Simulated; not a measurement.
The numbers below are computed, except where a source is named.
All-electron atom: Rn2+ in [Hg] 6p4.

Code: a radial shooting solver on a logarithmic mesh with Libxc functionals. Model: Dirac Kohn-Sham, BLYP, spin-unpolarised, spherical densities, finite nucleus; open shells fill j = l - 1/2 first; Fermi nuclear charge, rms radius 5.6915 fm.

Energy parts (hartree):
| part | energy |
|---|---|
| total | -23612.0674 |
| kinetic | 27971.6318 |
| electron-nucleus | -60093.0214 |
| Hartree | 8934.1408 |
| exchange-correlation | -424.8186 |

Orbitals (lengths in bohr, moments of r in powers of bohr; r(max) is where P^2 peaks):
orbital  occ.  eigenvalue (hartree)    r(max)   <1/r>  small-component weight
1s1/2       2             -3615.512  0.009126   109.2                1.09e-01
2s1/2       2             -658.3715   0.05366   27.24                2.53e-02
2p1/2       2             -633.8529   0.03889   27.21                2.55e-02
2p3/2       4             -532.7495   0.04707   21.08                2.21e-02
3s1/2       2             -161.9627    0.1511   9.968                8.60e-03
3p1/2       2             -150.7518    0.1403   9.883                8.56e-03
3p3/2       4             -127.8863    0.1568   8.274                7.57e-03
3d3/2       4             -109.5434    0.1212   8.176                7.46e-03
3d5/2       6             -104.7553    0.1257   7.830                7.20e-03
4s1/2       2             -39.12671    0.3380   4.253                3.03e-03
4p1/2       2             -34.16998    0.3347   4.145                2.93e-03
4p3/2       4             -28.42140    0.3674   3.590                2.55e-03
4d3/2       4             -20.36456    0.3569   3.400                2.34e-03
4d5/2       6             -19.29354    0.3666   3.279                2.25e-03
4f5/2       6              -8.77545    0.3185   2.975                1.90e-03
4f7/2       8              -8.51663    0.3229   2.929                1.86e-03
5s1/2       2              -8.07398    0.7207   1.822                8.84e-04
5p1/2       2              -6.27439    0.7487   1.706                7.95e-04
5p3/2       4              -5.07007    0.8226   1.502                6.70e-04
5d3/2       4              -2.48535    0.9204   1.251                4.83e-04
5d5/2       6              -2.32213    0.9474   1.206                4.56e-04
6s1/2       2              -1.46280     1.632  0.7198                1.80e-04
6p1/2       2              -1.01726     1.834  0.6184                1.34e-04
6p3/2       2              -0.85792     2.051  0.5442                1.07e-04

The highest occupied level is 6p3/2 at -23.345 eV. The electron density at the nucleus is 3.761e+06 e/bohr^3.

Run time: the run behind this took 0.16 s (wall time) on one thread (processor not recorded).
